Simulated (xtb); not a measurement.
Intended: C6H5O, charge -1, singlet, geometry from GFN2-xTB (a state made from the parent by changing its charge), atoms displaced at random by about 0.06 Å a coordinate, GFN2-xTB in xtb.

xtb was given this input:
```
$ xtb mol.xyz --gfn 2 --chrg -1 --uhf 0 --opt --alpb methanl --json

# file mol.xyz
12

O      2.19211046     0.84649027     0.26890101
C      1.03305243     0.25353708     0.11103926
C     -0.05437632     1.12098797    -0.61548475
C     -1.30298433     0.61416681    -0.68519078
C     -1.75548905    -0.48513593    -0.10170453
C     -0.68263915    -1.43575423     0.50466629
C      0.69786741    -0.87398704     0.64522799
H      0.16997565     2.06799513    -1.02008429
H     -2.13515581     1.17675624    -1.23684351
H     -2.64722662    -0.98355156    -0.23508199
H     -1.03157516    -2.30921513     0.88852960
H      1.28672561    -1.53167820     1.15512738
```

What the program printed (banner, timings and long lists left out):

```
   ID    Z sym.   atoms
    1    8 O      1
    2    6 C      2-7
    3    1 H      8-12

           -------------------------------------------------
          |                Calculation Setup                |
           -------------------------------------------------

########################################################################
[ERROR] Program stopped due to fatal error
-2- Could not setup defaults
-1- solv_model_loadInternalParam: solvent: 'methanl' is not parametrized
########################################################################
```

Q: Diagnose this run.

A: The solvent name is misspelt. The program stops before any SCF cycle: `-1- solv_model_loadInternalParam: solvent: 'methanl' is not parametrized`. Mend: a solvent from the ALPB list, or none as in the mended run.
```diff
-$ xtb mol.xyz --gfn 2 --chrg -1 --uhf 0 --opt --alpb methanl --json
+$ xtb mol.xyz --gfn 2 --chrg -1 --uhf 0 --opt --json
```
The mended run converges to -19.64580 Eh.
